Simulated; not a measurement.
Kinetic energies: the exact non-interacting value of the Kohn-Sham orbitals and orbital-free approximations, in hartree. Species: Bh [Rn] 5f14 6d5 7s2; Ba [Xe] 6s2; Ra+ [Rn] 7s1; As4+ [Ar] 3d10 4s1; Cu [Ar] 3d10 4s1. All-electron calculation, non-relativistic Kohn-Sham, r2SCAN, spin-polarised, spherical densities, point nucleus; meta-GGA in the generalised Kohn-Sham scheme. Program: a radial shooting solver on a logarithmic mesh with Libxc functionals. Every spin shell is full or empty, so the densities are truly spherical. Functionals are evaluated on that one density, not self-consistently.

\begin{tabular}{lrrrrr}
functional & Bh & Ba & Ra+ & As4+ & Cu \\ \hline
exact & 36733.7 & 7883.62 & 23093.8 & 2230.66 & 1639.32 \\
Thomas-Fermi & 35197 & 7478.0 & 22065 & 2094.9 & 1533.9 \\
von Weizsacker & 11791 & 3159.0 & 7919.7 & 1068.7 & 819.10 \\
TF + vW & 46987 & 10637 & 29984 & 3163.7 & 2353.0 \\
TF + vW/9 & 36507 & 7829.0 & 22945 & 2213.7 & 1624.9 \\
LC94 & 36752 & 7887.2 & 23105 & 2230.5 & 1637.4 \\
APBEK & 36757 & 7890.9 & 23110 & 2232.3 & 1638.9 \\
revAPBEK & 36800 & 7904.1 & 23140 & 2237.5 & 1642.9 \\
Thakkar & 36425 & 7833.8 & 22913 & 2219.7 & 1630.3 \\
Pearson & 36461 & 7812.1 & 22912 & 2204.8 & 1617.6 \\
PG1 & 40814 & 9018.4 & 25860 & 2631.0 & 1947.0 \\
DePristo-Kress & 36665 & 7873.3 & 23053 & 2228.3 & 1636.1 \\
Ernzerhof & 36572 & 7849.4 & 22991 & 2222.0 & 1631.4 \\
\end{tabular}

Run times: 5 timed runs behind this needed 0.2 to 0.49 s of wall time each (median 0.25 s), on one thread (processor not recorded).
